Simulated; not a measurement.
Conformer energy: PBE against PBE0 for 21 period-3 main-group species (kcal/mol; each level at its own relaxed geometries; where no basis is named, def2-TZVP; DFT functionals carry a dispersion term only where D3 is named).

| species | quantity | PBE | PBE0 | PBE − PBE0 |
|---|---|---|---|---|
| C2H8F2Si2 (SMILES C[SiH2][Si@@H](F)CF), singlet | C[SiH2][Si@@H](F)CF (C1) above C[SiH2][Si@@H](F)CF (C1) [another conformation, C–Si–Si–F torsions 55° against 175°] | 0.2 | 0.2 | 0.0 |
| CH6Cl2Si2 (SMILES ClC[SiH2][SiH2]Cl), singlet | ClC[SiH2][SiH2]Cl (C1) above ClC[SiH2][SiH2]Cl (C1) [another conformation, C–Si–Si–Cl torsions 163° against 53°] | 0.2 | 0.2 | 0.0 |
| SiF2(OH)2, singlet | O[Si](O)(F)F (C2) above O[Si](O)(F)F (C1) [another conformation, H–O–Si–O torsions 155° against 38/166°] | 0.2 | 0.2 | -0.1 |
| FH5OSi2 (SMILES O[SiH2][SiH2]F), singlet | O[SiH2][SiH2]F (C1) above O[SiH2][SiH2]F (C1) [another conformation or arrangement] | 0.3 | 0.3 | 0.0 |
| Cl2H4Si2 (SMILES Cl[SiH2][SiH2]Cl), singlet | Cl[SiH2][SiH2]Cl (C2) above Cl[SiH2][SiH2]Cl (C2h) [another conformation, Cl–Si–Si–Cl torsions 64° against 180°] | 0.5 | 0.5 | 0.0 |
| C2H7NSi (SMILES [H]/N=C\[SiH2]C), singlet | [H]/N=C\[SiH2]C (C1) above [H]/N=C\[SiH2]C (Cs) [another conformation, C–Si–C–N torsions 121° against 0°] | 0.2 | 0.1 | 0.0 |
| C2H9NSi (SMILES CCN[SiH3]), singlet | CCN[SiH3] (C1) above CCN[SiH3] (C1) [another conformation, C–C–N–Si torsions 48° against 152°] | 1.2 | 1.2 | +0.1 |
| C2H9FSi2 (SMILES FC[SiH2]C[SiH3]), singlet | FC[SiH2]C[SiH3] (C1) above FC[SiH2]C[SiH3] (C1) [another conformation, C–Si–C–Si torsions 72° against 176°] | 0.1 | 0.1 | 0.0 |
| Al(OH)3 (SMILES [OH][Al]([OH])[OH]), singlet | [OH][Al]([OH])[OH] (Cs) above [OH][Al]([OH])[OH] (C3h) [another conformation or arrangement] | 1.5 | 1.6 | -0.1 |
| H8O3Si3 (SMILES O[SiH2][Si](O)(O)[SiH3]), singlet | O[SiH2][Si](O)(O)[SiH3] (C1) above O[SiH2][Si](O)(O)[SiH3] (C1) [another conformation, H–O–Si–O torsions 59/117° against 65/89°] | 0.2 | 0.2 | -0.1 |
| FH5O2Si2 (SMILES O[SiH2][Si@H](O)F), singlet | O[SiH2][Si@H](O)F (C1) above O[SiH2][Si@H](O)F (C1) [sorted bond angles differing by up to 11°; O–Si–Si–O torsions 165° against 19°] | 1.3 | 1.5 | -0.2 |
| C3H10Si (SMILES CC[SiH2]C), singlet | CC[SiH2]C (C1) above CC[SiH2]C (Cs) [another conformation, C–C–Si–C torsions 61° against 180°] | 0.1 | 0.1 | 0.0 |
| C3H10Al2 (SMILES C[CH2][AlH][CH2][AlH2]), singlet | C[CH2][AlH][CH2][AlH2] (C1) above C[CH2][AlH][CH2][AlH2] (C1) [another conformation, C–Al–C–C torsions 176° against 3°] | 0.2 | 0.2 | 0.0 |
| H8OSi3 (SMILES O[SiH2][SiH2][SiH3]), singlet | O[SiH2][SiH2][SiH3] (C1) above O[SiH2][SiH2][SiH3] (C1) [another conformation, H–O–Si–Si torsions 57° against 178°] | 0.0 | 0.2 | -0.2 |
| H4O3Si2 (SMILES O[SiH]1O[SiH2]O1), singlet | O[SiH]1O[SiH2]O1 (Cs) above O[SiH]1O[SiH2]O1 (Cs) [another conformation, H–O–Si–O torsions 129° against 52°] | 1.3 | 1.3 | +0.1 |
| F3H5Si3 (SMILES F[SiH](F)[Si@H](F)[SiH3]), singlet | F[SiH](F)[Si@@H](F)[SiH3] (C1) above F[SiH](F)[Si@H](F)[SiH3] (C1) [another conformation, F–Si–Si–Si torsions 55/173° against 52/64°] | 0.5 | 0.5 | 0.0 |
| C2H4OSi (SMILES OC1=C[SiH2]1), singlet | OC1=C[SiH2]1 (Cs) above OC1=C[SiH2]1 (Cs) [another conformation, H–O–C–Si torsions 180° against 0°] | 0.7 | 0.6 | +0.1 |
| H6O2Si2 (SMILES O[SiH](O)[SiH3]), singlet | O[SiH](O)[SiH3] (C1) above O[SiH](O)[SiH3] (C1) [another conformation, H–O–Si–Si torsions 122/178° against 52/172°] | 1.3 | 1.1 | +0.2 |
| tetrasilane (SMILES [SiH3][SiH2][SiH2][SiH3]), singlet | [SiH3][SiH2][SiH2][SiH3] (C2) above [SiH3][SiH2][SiH2][SiH3] (C2h) [another conformation, Si–Si–Si–Si torsions 62° against 180°] | 0.2 | 0.2 | 0.0 |
| SiH(OH)3, singlet | O[SiH](O)O (Cs) above O[SiH](O)O (C1) [another conformation, H–O–Si–O torsions 58/59/179/180° against 25/45/67/72/148/174°] | 0.9 | 1.0 | -0.1 |
| [C3H9O2Si]+, singlet | CO/[Si](C)=[O+]/C (C1) above CO/[Si](C)=[O+]/C (Cs) [another conformation, C–O–Si–O torsions 180° against 0/180°] | 2.9 | 2.7 | +0.1 |

Over these rows PBE lies above PBE0 in 5 and below it in 6. Mean signed difference -0.01 kcal/mol (median +0.01), mean absolute 0.07 kcal/mol. Range: -0.2 (FH5O2Si2 (SMILES O[SiH2][Si@H](O)F), singlet) to +0.2 (H6O2Si2 (SMILES O[SiH](O)[SiH3]), singlet); nearest: C2H8F2Si2 (SMILES C[SiH2][Si@@H](F)CF), singlet; CH6Cl2Si2 (SMILES ClC[SiH2][SiH2]Cl), singlet; FH5OSi2 (SMILES O[SiH2][SiH2]F), singlet; Cl2H4Si2 (SMILES Cl[SiH2][SiH2]Cl), singlet; C2H7NSi (SMILES [H]/N=C\[SiH2]C), singlet; C2H9FSi2 (SMILES FC[SiH2]C[SiH3]), singlet; C3H10Si (SMILES CC[SiH2]C), singlet; C3H10Al2 (SMILES C[CH2][AlH][CH2][AlH2]), singlet; F3H5Si3 (SMILES F[SiH](F)[Si@H](F)[SiH3]), singlet; tetrasilane (SMILES [SiH3][SiH2][SiH2][SiH3]), singlet.

Energies are electronic, between relaxed structures, without zero-point terms. PBE0 is itself an approximate functional, so these are differences between two approximations. How the rows were picked: each rests on the lowest structure that PBE0 found for a species, and only if it has the bonds drawn (isomer and cluster sets apart). 99 such values of this class stand on points that pass the checks (modes over 15 cm⁻¹, clear bonding, no singlet with degenerate open orbitals and, where defined, T1 under 0.022 for singlets or 0.03 for open shells and <S²> within 0.1 of the pure value); species with a large T1 in CCSD(T) are not taken. For 94 of them PBE reaches like points (same bonds, angles within 12°, torsions within 30°, angle sums at three-coordinate atoms within 8°) that pass too; the other 5 are left out, so the spread may be understated. These 21, one a species, are a random draw from those not tabulated elsewhere. Differences are taken before rounding.
